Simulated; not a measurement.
All-electron atom: the cobalt ion Co+ in [Ne] 3p6 3d10 (not the ground configuration).

Calculated with a radial shooting solver on a logarithmic mesh with Libxc functionals: non-relativistic Kohn-Sham, revPBE, spin-polarised, spherical densities, point nucleus.

Energy parts (eV):
total: -37432.870
kinetic: 37404.192
electron-nucleus: -89108.522
Hartree: 15866.965
exchange-correlation: -1595.504

Orbitals (lengths in bohr, moments of r in powers of bohr):
orbital  occ.  eigenvalue (eV)     <r^2>
1s          2        -7529.697  0.004338
2s          2        -889.1035   0.07878
2p          6        -773.1744   0.06261
3p          6         -70.4535    0.7988
3d         10         -13.8977     1.567

The highest occupied level is 3d at -13.898 eV. The density falls to 0.001 e/bohr^3 at r = 3.38 bohr. Virial ratio -V/T = 2.00077. The electron density at the nucleus is 1.322e+04 e/bohr^3. Summed over all electrons, <r^2> = 21.01 bohr^2, which gives a Langevin (diamagnetic) susceptibility term of -16.6 x 10^-6 cm^3/mol.

Cost: the run behind this took 0.12 s of wall time on one thread (processor not recorded).
